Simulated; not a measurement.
Two isomers of C2H8OSn: A = `CC[O][SnH3]`, B = `C[CH](O)[SnH3]`.

Calculated with an electronic-structure code (gas phase, PBE0-D4/def2-TZVP geometries, no zero-point term in ΔE). CBS: MP2 limit from def2 TZ/QZ plus the TZ coupled-cluster correction, frozen cores. DFT in def2-TZVPP. B3LYP here is the variant with VWN-RPA as its local correlation; programs differ in this. Elements past krypton have def2 core potentials. For Sn outer-core shells are correlated without core-valence functions, which leaves a few kJ/mol of doubt a bond. One conformer a species, not always the lowest.

Q: Which is lower in electronic energy at CCSD(T)/CBS, and by how much? (Estimate.)

A: The calculation gave: A, by 51.9 kJ/mol.

Q: Give E(B) − E(A) in kJ/mol with B3LYP, PBE0-D4, r2SCAN-D4, B2PLYP, HF/def2-TZVPP, CCSD/def2-TZVPP, CCSD(T)/def2-TZVPP. (Estimate.)

A: The calculation gave: B3LYP 56.7, PBE0-D4 46.3, r2SCAN-D4 53.8, B2PLYP 56.4, HF/def2-TZVPP 67.7, CCSD/def2-TZVPP 50.3, CCSD(T)/def2-TZVPP 49.2. None reverses the order clearly.

Largest T1 diagnostic: 0.013.

In def2-TZVPP, CCSD(T) changes the Hartree–Fock value by −18.6 kJ/mol (the triples alone add −1.1 kJ/mol) and MP2 changes it by −18.9 kJ/mol.

Wall-clock times of runs on species here (12 atoms): PBE0-D4/def2-TZVPP single point (2 runs), 2.4 to 4.1 s each; CCSD(T)/def2-TZVPP single point (2 runs), 3.2 to 4.6 min each. They ran on 4 threads of Arm Neoverse V1 or Arm Neoverse V2. The hosts were shared with other jobs. The program was a development build.
